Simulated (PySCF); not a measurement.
# NMR data sheet: C3H11ClSi4

| Item | Value |
| --- | --- |
| Formula | C3H11ClSi4 |
| SMILES | CC#C[SiH2][Si]([SiH3])([SiH3])Cl |
| InChI | InChI=1S/C3H11ClSi4/c1-2-3-7-8(4,5)6/h7H2,1,5-6H3 |
| Point group of the computed structure | C1 |
| Degrees of unsaturation | 2 |
| Carbon signals | 3 |
| Proton signals | 3 |

Bonds (- single, = double, # triple, : aromatic): C1-C2, C2#C3, C3-Si4, Si4-Si5, Si5-Si6, Si5-Si7, Si5-Cl8. C1 carries H9, H10, H11; Si4 carries H12, H13; Si6 carries H14, H15, H16; Si7 carries H17, H18, H19.

Theory: geometry from GFN2-xTB, GIAO PBE0/pcSseg-1 shieldings, in PySCF 2.14 (one computed conformer, relativity neglected, equivalent nuclei averaged, gas phase).

Shifts are taken against calculated references (same method and geometry level): 1H and 13C and 29Si against TMS.

| carbon | δC, type | δH (multiplicity) | HMBC from (2–3 bonds) | span of the C tensor (ppm) |
| --- | --- | --- | --- | --- |
| C1 | 6.2, CH3 | 2.04 (s) | – | 26 |
| C2 | 118.9, C | – | H12/H13, H9/H10/H11 | 285 |
| C3 | 77.5, C | – | H12/H13, H9/H10/H11 | 242 |

Other nuclei:
```tsv
atoms	nucleus	environment	δ (ppm)	σ (ppm)
H12/H13	1H	hydrogen on a silicon bonded to C, Si	4.67	27.04
H14/H15/H16/H17/H18/H19	1H	hydrogen on a silicon bonded to Si	3.78	27.94
Si5	29Si	silicon bonded to Cl, 3 Si	-16.5	365.7
Si4	29Si	silicon bonded to C, Si, 2 H	-93.1	442.3
Si6/Si7	29Si	silicon bonded to Si, 3 H	-105.6	454.8
```

1. Carbon types of the structure: 2 × C, 1 × CH3, leaving 8 H on heteroatoms.
2. δC 118.9, 77.5: alkyne carbon.
3. δC 6.2: propargylic methyl carbon; aliphatic region, no heteroatom directly attached.
4. δH 4.67: hydrogen on a silicon bonded to C, Si.
5. δH 3.78: hydrogen on a silicon bonded to Si.
6. δH 2.04: hydrogen on a propargylic methyl carbon.

Shifts are as computed. Against solution values, carbons near 30 ppm lie about +3 ppm off and those near 130 ppm about +5 ppm. Of 1309 compounds with measured shifts, 239 miss one by over three times the rms of a fit or turn the order of signals round; such compounds aren't used in these exercises. No couplings were computed; multiplicities are counted from neighbouring protons, with m where these are inequivalent, close in shift, in a saturated or five-membered ring or joined by F or P, and br s for small geminal =CH2 splittings.

Cost: the PBE0/pcSseg-1 NMR shielding run behind this (19 atoms in its input) needed 52 s on one thread of Arm Neoverse V1, with a peak memory of 1.1 GiB. The host was shared with other jobs.
